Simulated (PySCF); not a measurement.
A mixed set of molecules. Theory: TDDFT wB97X-D/def2-SVPD, vertical, gas phase, core orbitals frozen in the response in PySCF. Geometries: GFN2-xTB; one conformer of each isolated species. Triplets are in the Tamm–Dancoff approximation. 'Strongest' means the level of largest summed f among the lowest 8 singlets; it needn't be the same kind of state in each.

**Question.** Rank by computed lowest singlet excitation energy, lowest first.
A. `C=CCNCC`
B. `C1CCNCC1`
C. `C=Cn1cpcn1`
D. `C=Cc1[nH]ncp1`
E. `FC(F)=C(F)/P=C/C(F)(F)F`
F. `FC1=C(F)[C@@H]2C[C@@H]2[C@H]1F`

**Answer.** D (4.52 eV), E (4.72 eV), C (5.03 eV), A (5.88 eV), B (6.24 eV), F (6.57 eV).

```csv
SMILES,S1 (eV),α (au),f (S1),HOMO (eV),strongest (eV),S1 mainly
C=Cc1[nH]ncp1,4.52,86.6,0.214,-8.29,6.32,H→L (97%)
FC(F)=C(F)/P=C/C(F)(F)F,4.72,82.8,0.354,-9.72,4.72,H→L (96%)
C=Cn1cpcn1,5.03,87.5,0.312,-8.52,5.03,H→L (93%)
C=CCNCC,5.88,72.2,0.050,-8.23,7.65,H→L (95%)
C1CCNCC1,6.24,65.4,0.009,-8.06,7.23,H→L (68%)
FC1=C(F)[C@@H]2C[C@@H]2[C@H]1F,6.57,65.0,0.121,-9.21,6.57,H→L (82%)
```

H and L stand for HOMO and LUMO.

Mean S1 by what the SMILES shows (count): a double or triple bond but no aromatic ring 5.72 eV (3); an aromatic ring 4.78 eV (2).

Time and hardware: 6 timed runs behind this (TDDFT wB97X-D/def2-SVPD; inputs of 12 to 17 atoms) took 32 s to 1.9 min of wall time each (median 55 s), on one thread of Arm Neoverse V1 (where recorded). Some hosts were shared with other jobs, which can slow a run.
